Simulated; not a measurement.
`[SiH3][Se][GeH3]` + `CN[SiH2]F` → `C[N]([GeH3])[SiH2]F` + `[SiH3][SeH]` at 700 K and 1 bar (ligand exchange at a Ge–Se bond).

Program: an electronic-structure code. Geometries: PBE0-D4/def2-TZVP. ΔE: electronic, gas phase. CCSD(T)/CBS adds triple-zeta CCSD(T) − MP2 to the extrapolated MP2 energy (def2 sets, frozen cores). For Ge, Se outer-core shells are correlated without core-valence functions, which leaves a few kJ/mol of doubt a bond. Scalar relativity is left out up to krypton. One conformer a species, not always the lowest.

```
              species  CCSD(T)/CBS energy (Eh)  H − E (kJ/mol)  S (J/(mol·K))
   `[SiH3][Se][GeH3]`              -4769.53721           203.6          476.5
          `CN[SiH2]F`               -485.32263           264.5          419.0
`C[N]([GeH3])[SiH2]F`              -2562.63827           326.1          525.5
        `[SiH3][SeH]`              -2692.20088           133.3          356.0
```

H − E and S are ideal-gas, rigid-rotor, harmonic terms from PBE0-D4/def2-TZVP, for one conformer and one mirror image of each species. 1 Eh = 2625.50 kJ/mol, R = 8.31446 J/(mol·K).

Question: By hand: ΔE, ΔH, ΔS and ΔG.

Answer: ΔE = (-2562.63827) + (-2692.20088) − (-4769.53721) − (-485.32263) = 0.02069 Eh = 54.3 kJ/mol. Δ(H − E) = 326.1 + 133.3 − 203.6 − 264.5 = -8.7, so ΔH = 45.6 kJ/mol. ΔS = 525.5 + 356.0 − 476.5 − 419.0 = -14.0 J/(mol·K). ΔG = 45.6 − 700 × (-14.0)/1000 = 55.4 kJ/mol.

Question: By hand: the equilibrium constant, and the temperature at which ΔG would vanish if ΔH and ΔS stayed fixed.

Answer: log₁₀ K = −ΔG/(RT ln 10) = -4.1. ΔH and −TΔS have one sign here, so there is no such temperature.

The number of gas molecules stays the same, so ΔS is small and ΔH decides. A doubt of 5 kJ/mol in ΔE shifts log₁₀ K by 0.4 here. Other conformers and mirror images would add mixing entropy, several J/(mol·K) or more a flexible species. Modes under 60 cm⁻¹, often nearly free rotors, make the harmonic entropy too high. These are equilibria of isolated gas molecules and say nothing of rates. Largest T1 diagnostic: 0.012 (customary marks: 0.02 for closed shells, 0.045 for open ones).

Wall times of runs on species here (6 to 13 atoms): PBE0-D4/def2-TZVP relaxation (4 runs), 6.5 to 42 s each on 2 to 4 threads, plus one NVIDIA H100 GPU for one of the runs; PBE0-D4/def2-TZVP vibrational analysis (4 runs), 33 s to 3.2 min each on 2 to 4 threads, plus one NVIDIA H100 GPU for one of the runs. They ran on AMD EPYC 7R13 or Intel Xeon Platinum 8581C (where recorded). Some hosts and some GPUs were shared, and the program was a development build.
